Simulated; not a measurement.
Results of a calculation; reference values are marked as such.
Lr100.5+, 2.5 electrons, occupied as 1s1.5 2s1 (fractional occupations, a model configuration). Level of theory: Dirac Kohn-Sham, BLYP, spin-unpolarised, spherical densities, finite nucleus; Fermi nuclear charge, rms radius 5.95 fm (estimated from 0.836 A^(1/3) + 0.57 fm) (a radial shooting solver on a logarithmic mesh with Libxc functionals).

Normalised radial functions P(r) = r R(r) (large component), r in bohr:

| r | 1s1/2 | 2s1/2 |
|---|---|---|
| 0.0005878 | 2.7522 | 1.2371 |
| 0.0007715 | 3.2454 | 1.4505 |
| 0.001021 | 3.8177 | 1.6924 |
| 0.00134 | 4.4316 | 1.9427 |
| 0.001773 | 5.1088 | 2.2033 |
| 0.002327 | 5.7836 | 2.4376 |
| 0.003079 | 6.4486 | 2.6234 |
| 0.004042 | 6.9979 | 2.6994 |
| 0.005305 | 7.3627 | 2.6051 |
| 0.007019 | 7.4356 | 2.2454 |
| 0.009213 | 7.1110 | 1.5598 |
| 0.01219 | 6.3101 | 0.4586 |
| 0.016 | 5.1145 | -0.9562 |
| 0.02117 | 3.6263 | -2.5742 |
| 0.02779 | 2.2059 | -3.9427 |
| 0.03648 | 1.0862 | -4.6615 |
| 0.04826 | 0.3917 | -4.3918 |
| 0.06335 | 0.1003 | -3.2479 |
| 0.08382 | 0.0149 | -1.7606 |
| 0.11 | 0.0012 | -0.6717 |
| 0.1456 | 0.0000 | -0.1531 |

1s1/2: eigenvalue -170439 eV, 0 radial nodes, <r> = 0.0114 bohr, 90 % of the charge inside 0.0213 bohr. 2s1/2: eigenvalue -43999 eV, 1 radial node at r = 0.0134 bohr, <r> = 0.0451 bohr, 90 % of the charge inside 0.0720 bohr.

Time and hardware: the run behind this took 0.02 s (wall time) on one thread of AMD EPYC 7R43. The host was shared, so the time is rough.
